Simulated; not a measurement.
Reactions of C2H9BSn (`B[CH2][SnH2][CH3]`).

Program: an electronic-structure code. Geometries: PBE0-D4/def2-TZVP. ΔE: electronic, gas phase. CCSD(T)/CBS adds triple-zeta CCSD(T) − MP2 to the extrapolated MP2 energy (def2 sets, frozen cores). This one scheme is used for every species. DFT in def2-TZVPP. B3LYP here is the variant with VWN-RPA as its local correlation; programs differ in this. Triplets are unrestricted, without spin–orbit coupling. Elements past krypton have def2 core potentials. For Sn outer-core shells are correlated without core-valence functions, which leaves a few kJ/mol of doubt a bond. One conformer a species, not always the lowest.

| reaction | B3LYP-D4 (eV) |
| --- | --- |
| `B[CH2][SnH2][CH3]` + CH₃SH → `C[S][SnH2][CH3]` + `BC` | -0.51 |
| `B[CH2][SnH2][CH3]` + `[AlH3]` → `[CH3][SnH2][CH2][AlH2]` + BH₃ | 0.29 |
| `B[CH2][SnH2][CH3]` + `N=C=O` → `[CH3][SnH2][N]=C=O` + `BC` | -0.44 |
| `B[CH2][SnH2][CH3]` + H–F → `B[CH2][SnH2][F]` + CH₄ | -0.91 |
| `B[CH2][SnH2][CH3]` + HCl → `B[CH2][SnH2][Cl]` + CH₄ | -1.25 |
| `B[CH2][SnH2][CH3]` + `OC(F)F` → `BCOC(F)F` + `[CH3][SnH3]` | 1.13 |
| `B[CH2][SnH2][CH3]` → `B[CH2][SnH3]` + `[CH2]` (triplet) | 4.71 |
| `B[CH2][SnH2][CH3]` + `O[BH][AlH2]` → `[BH2][AlH][BH]O` + `[CH3][SnH2][CH3]` | 0.66 |
| `B[CH2][SnH2][CH3]` → `[BH2][SnH2][CH3]` + `[CH2]` (triplet) | 5.24 |
| `B[CH2][SnH2][CH3]` + `O[SiH](S)Cl` → `BO[SiH](S)Cl` + `[CH3][SnH2][CH3]` | -1.03 |

Give the CCSD(T)/CBS values in the same order. (Best estimate.)

Computed: -0.43, 0.25, -0.39, -0.75, -1.16, 1.31, 4.86, 0.68, 5.36, -0.95 eV.

Largest T1 diagnostic: 0.018, for `N=C=O`.

Wall times of runs on species here (2 to 13 atoms): PBE0-D4/def2-TZVPP single point (25 runs), 0.15 to 4.2 s each on 2 to 4 threads; PBE0-D4/def2-TZVP vibrational analysis (20 runs), 1.2 s to 2.5 min each on 2 to 4 threads, plus one NVIDIA H100 GPU for one of the runs. They ran on various AMD EPYC, Arm Neoverse and Intel Xeon processors (where recorded). Some hosts and some GPUs were shared with other jobs. The program was a development build.
